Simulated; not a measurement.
Rn II, configuration [Hg] 6p5. Calculated with a radial shooting solver on a logarithmic mesh with Libxc functionals: scalar-relativistic Kohn-Sham, MS2 meta-GGA, spin-polarised, spherical densities, finite nucleus; open shells are filled with parallel spins first (spin-orbit coupling, left out, can overturn this in heavy ions); meta-GGA in the generalised Kohn-Sham scheme; Fermi nuclear charge, rms radius 5.6915 fm.

Local quantities along the radius. ELF = 1/(1 + alpha^2) is the electron localisation function; alpha = (tau - tau_W)/tau_unif compares the Pauli kinetic energy density with that of the uniform gas (summed over spins). tau is taken from the large components.

```
   r/bohr * ELF (the largest magnitude, 1, reaches the edge; | marks zero)
0.0005846 |                                                      *
0.0006806 |                                                      *
0.0007923 |                                                      *
 0.000915 |                                                      *
 0.001065 |                                                      *
  0.00124 |                                                      *
 0.001444 |                                                      *
 0.001681 |                                                      *
 0.001941 |                                                      *
  0.00226 |                                                      *
 0.002631 |                                                      *
 0.003062 |                                                      *
 0.003565 |                                                      *
 0.004117 |                                                      *
 0.004793 |                                                      *
  0.00558 |                                                      *
 0.006496 |                                                     *
 0.007502 |                                                     *
 0.008734 |                                                   *
  0.01017 |                                                 *
  0.01184 |                                            *
  0.01378 |                                    *
  0.01591 |                           *
  0.01853 |                    *
  0.02157 |                 *
  0.02511 |                    *
  0.02923 |                          *
  0.03376 |                                 *
   0.0393 |                                      *
  0.04575 |                                        *
  0.05326 |                                     *
    0.062 |                              *
  0.07161 |                      *
  0.08336 |                  *
  0.09705 |                       *
    0.113 |                                *
   0.1315 |                                      *
   0.1519 |                                     *
   0.1768 |                            *
   0.2059 |                 *
   0.2397 |                 *
    0.279 |                           *
   0.3222 |                                    *
   0.3751 |                                      *
   0.4367 |                                 *
   0.5084 |                      *
   0.5918 |                *
   0.6835 |                      *
   0.7957 |                                *
   0.9263 |                                    *
    1.078 |                               *
    1.245 |                       *
     1.45 |                  *
    1.688 |                      *
    1.965 |                               *
    2.287 |                                      *
    2.642 |                                       *
    3.075 |                                  *
     3.58 |                        *
    4.168 |           *
    4.852 |   *
    5.604 |*
    6.524 *
    7.595 *
```

On this mesh the ELF has minima near r = 0.022, 0.083, 0.24, 0.59, 1.4 bohr, which separate the shells, and maxima near 0.046 (0.74), 0.13 (0.70), 0.38 (0.72), 0.93 (0.67), 2.6 (0.73).

Self-consistent cycle (total energy in hartree, residual of the potential): 1: -23536.31644, 1e+01; 2: -23544.68238, 6e+00; 3: -23546.42195, 1e+00; 4: -23546.42860, 2e-01; 5: -23546.43781, 3e-02; 6: -23546.44955, 5e-03; 7: -23546.44967, 3e-04; 8: -23546.44966, 2e-04; 9: -23546.44966, 9e-05; 10: -23546.44966, 6e-06.

The calculation behind this took 0.32 s of wall time on one thread (processor not recorded).
